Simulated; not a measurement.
Consider the silylene formation by 1,1-elimination: `C[SiH]([AlH2])Cl` → `[AlH2][Cl]` + `C[SiH]`.

Program: an electronic-structure code. Geometries: PBE0-D4/def2-TZVP. ΔE: electronic, gas phase. CBS: MP2 limit from def2 TZ/QZ plus the TZ coupled-cluster correction, frozen cores. This one scheme is used for every species.

```json
{"species": "`C[SiH]([AlH2])Cl`", "MP2/CBS(def2) energy (Eh)": "-1032.48742"}
{"species": "`[AlH2][Cl]`", "MP2/CBS(def2) energy (Eh)": "-703.00230"}
{"species": "`C[SiH]`", "MP2/CBS(def2) energy (Eh)": "-329.41943"}
```

Question: Work out ΔE.

Answer: ΔE = (-703.00230) + (-329.41943) − (-1032.48742) = 0.06569 Eh = +172.5 kJ/mol. CCSD(T)/CBS gives +160.1 kJ/mol.

Largest T1 diagnostic among the species: 0.012.

At CCSD(T), def2-SVP lies −26.5 kJ/mol from the extrapolated value and def2-TZVPP −6.4 kJ/mol. From PBE to PBE0 (25 % exact exchange), in def2-TZVPP and without D4, ΔE moves by +6.8 kJ/mol. The D4 term adds +14.6 kJ/mol with B3LYP and +8.2 kJ/mol with PBE0; it sums over pairs of atoms, weighted by their polarisabilities, and B3LYP, whose exchange is more repulsive, gets the larger term.

B3LYP here is the variant with VWN-RPA as its local correlation; programs differ in this.

Wall times of runs on species here (4 to 10 atoms): CCSD(T)/def2-SVP single point (3 runs), 0.2 to 3.9 s each; PBE0-D4/def2-TZVP vibrational analysis (3 runs), 2.9 s to 3.5 min each. They ran on 2 to 4 threads of Arm Neoverse V1 (where recorded). Some hosts were shared with other jobs. The program was a development build.
